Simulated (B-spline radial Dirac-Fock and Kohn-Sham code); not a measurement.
Method: a relativistic central-field model (Hartree-Slater potential of the initial state, Latter tail, multipole expansion of the photon field, Dirac-Fock thresholds). Computed with a radial B-spline solver. Kinetic energies are from the vacuum level. Open shells are spread statistically over j, without multiplet splitting. Without correlation, outer binding energies are uncertain by a few eV, most for open f shells.

Q: A free atom or ion in its tabulated ground configuration is ionised with 3400 eV photons and gives these photoelectron lines. Identify it and assign the lines.

```
kinetic energy (eV)  relative cross section
             1613.7                    16.5
             1796.3                    19.4
             2091.9                    57.8
             2381.2                    71.7
             2434.7                   100.0
             2817.3                    51.9
             2831.3                    64.4
             2917.5                     5.2
             2993.1                     5.8
             3066.4                    15.2
             3181.0                    14.8
             3192.2                    20.3
             3262.4                     1.3
             3289.4                     1.3
             3305.0                     3.3
             3311.9                     1.9
             3313.5                     2.3
```

A: Cm⁶⁺, [Rn] 5f4. Binding energies are hν less the kinetic energy: 4s 1786.3 eV, 4p1/2 1603.7 eV, 4p3/2 1308.1 eV, 4d3/2 1018.8 eV, 4d5/2 965.3 eV, 4f5/2 582.7 eV, 4f7/2 568.7 eV, 5s 482.5 eV, 5p1/2 406.9 eV, 5p3/2 333.6 eV, 5d3/2 219.0 eV, 5d5/2 207.8 eV, 6s 137.6 eV, 6p1/2 110.6 eV, 6p3/2 94.96 eV, 5f5/2 88.10 eV, 5f7/2 86.49 eV.
